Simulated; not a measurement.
Results of a calculation; reference values are marked as such.
Rg26+, configuration [Xe] 4f14 5d10 5f(5/2: 6, 7/2: 0) 6s1 (not the ground configuration). Code: a radial shooting solver on a logarithmic mesh with Libxc functionals. Model: Dirac Kohn-Sham, relativistic LDA (MacDonald-Vosko exchange, VWN5 correlation), spin-unpolarised, spherical densities, finite nucleus; Fermi nuclear charge, rms radius 6.05 fm (estimated from 0.836 A^(1/3) + 0.57 fm). Some entries of the table are withheld. Estimate them.

| orbital | occ. | eigenvalue (eV) | r(max) (bohr) |
|---|---|---|---|
| 1s1/2 | 2 | -185699.0 | 0.005459 |
| 2s1/2 | 2 | -38101.82 | 0.03549 |
| 2p1/2 | 2 | -37130.83 | (1) |
| 2p3/2 | 4 | -27036.28 | (2) |
| 3s1/2 | 2 | -10676.30 | 0.1019 |
| 3p1/2 | 2 | -10203.15 | 0.09276 |
| 3p3/2 | 4 | -7762.685 | 0.1155 |
| 3d3/2 | 4 | -7023.429 | (3) |
| 3d5/2 | 6 | -6597.595 | (4) |
| 4s1/2 | 2 | -3495.702 | 0.2254 |
| 4p1/2 | 2 | -3264.742 | 0.2195 |
| 4p3/2 | 4 | -2567.506 | 0.2612 |
| 4d3/2 | 4 | -2208.011 | 0.2468 |
| 4d5/2 | 6 | -2092.914 | 0.2576 |
| 4f5/2 | 6 | (5) | 0.2101 |
| 4f7/2 | 8 | (6) | 0.2146 |
| 5s1/2 | 2 | -1358.999 | 0.4463 |
| 5p1/2 | 2 | -1254.841 | 0.4498 |
| 5p3/2 | 4 | -1045.049 | 0.5247 |
| 5d3/2 | 4 | -889.9783 | 0.5381 |
| 5d5/2 | 6 | -857.6268 | 0.5581 |
| 6s1/2 | 1 | -678.6797 | (7) |
| 5f5/2 | 6 | -667.8712 | 0.5808 |
| 5f7/2 | 0 | -659.6995 | 0.5900 |

Answer. 
(1) 2p1/2 r(max) (bohr): 0.02333
(2) 2p3/2 r(max) (bohr): 0.03509
(3) 3d3/2 r(max) (bohr): 0.08730
(4) 3d5/2 r(max) (bohr): 0.09292
(5) 4f5/2 eigenvalue (eV): -1619.558
(6) 4f7/2 eigenvalue (eV): -1585.451
(7) 6s1/2 r(max) (bohr): 0.8255

The calculation behind this took 0.15 s (wall time) on one thread (processor not recorded).
